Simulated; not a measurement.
Seven cases of atomisation energy with Al to Br (electronic energies, kcal/mol); geometries: B3LYP-D3(BJ)/def2-TZVP. The cases were drawn at random from those of this class that have a high level and all functionals, leaving out states under which another spin lies or may lie. Left out are anions, K, Ca, elements past Kr, ionisation of Li, Na and Mg, pi-pi* triplets of linear molecules and other triplets made from a closed-shell parent. Runs that doubt their state, and full CI more than 15 mEh from coupled cluster, are set aside; a case stays where another high level and all functionals remain. AFQMC serves as high level only in triple zeta or larger, with a steady walk, a bar under 0.8 kcal/mol and agreement with other high levels or trials where they ran; where none ran, an unstable determinant or (outside 3d species) a high T1 diagnostic also bars it, so strongly correlated cases are thinned. No case was kept or dropped by the size of a functional's miss. High levels with a bar over 0.5 kcal/mol are left out too, and the seventh case lies inside the range of the six. Affinities count positive where energy is released, gaps as the second state minus the first. r2SCAN is by the program in def2-TZVPD. High levels: P = CCSD(T)/CBS(cc-pV(Q+d)Z,cc-pV(5+d)Z) + [CCSDT(Q) - CCSD(T)]/cc-pV(T+d)Z + core + X2C; Q = CCSD(T)/CBS(cc-pV(T+d)Z,cc-pV(Q+d)Z) + [CCSDT(Q) - CCSD(T)]/cc-pV(D+d)Z + core + X2C; R = CCSD(T)/CBS(cc-pVQZ,cc-pV5Z) + [CCSDT(Q) - CCSD(T)]/cc-pVTZ; S = CCSD(T)/CBS(cc-pVTZ,cc-pVQZ) + [CCSDT(Q) - CCSD(T)]/cc-pVDZ; T = CCSD(T)/CBS(cc-pVTZ,cc-pVQZ) + [CCSDT(Q) - CCSD(T)]/cc-pVTZ. Radicals and triplets start from unrestricted determinants; spin-orbit coupling is neglected. Cores are frozen in correlated methods (noble-gas shells, and filled d and f shells in the p block). Rows without X2C or -DK are non-relativistic. CBS(X,Y): correlation extrapolated as X^-3, Hartree-Fock from the larger set (Q,5: extrapolated as (X+1)exp(-9√X)). A bracket is a step between two methods taken in the basis named. The functionals are non-relativistic, so their misses hold any scalar relativity. 'core' is core correlation in cc-pwCVTZ (1s frozen past Ne), 'X2C' scalar relativity in cc-pVTZ-DK, both at CCSD(T). Where a partner has so few electrons that a lower coupled-cluster level is exact, that level stands in. Spin-orbit terms, left out, reach several kcal/mol for Br and I, and more for heavier atoms. The UHF reference of C2H5Ge ([H]/[C]=[CH]/[GeH3], doublet) is spin-contaminated (<S^2> up to 0.17 over the pure value in the sets run).

```tsv
case	r2SCAN	level	high level
SiNH2F (SMILES F[Si]N)	431.3	P	438.2
CH6AlN (SMILES [CH3][AlH][NH2])	723.5	Q	728.2
AlH5S (SMILES S.[AlH3])	408.7	P	410.1
HGeOF (SMILES [OH][Ge][F])	341.3	R	344.3
C2H5Ge (SMILES [H]/[C]=[CH]/[GeH3], doublet)	631.5	S	625.0
HBOBr (SMILES O[B]Br, doublet)	334.6	T	324.2
CH4ClSi (SMILES C[SiH]Cl, doublet)	553.0	Q	withheld
```

Q: Fit a straight line from r2SCAN to the high level over the first six rows by least squares, predict the seventh, and compare with the calculation.

A: Means: r2SCAN 478.48, high level 478.33. Sxx = 130065, Sxy = 130883, slope 1.0063, intercept -3.16 kcal/mol; residual standard deviation 7.5 kcal/mol. Seventh row: 1.0063·(553.0) -3.16 = 553.3 kcal/mol. The calculation gave 549.9 kcal/mol: the line differs from it by +3.4, r2SCAN itself by +3.1.
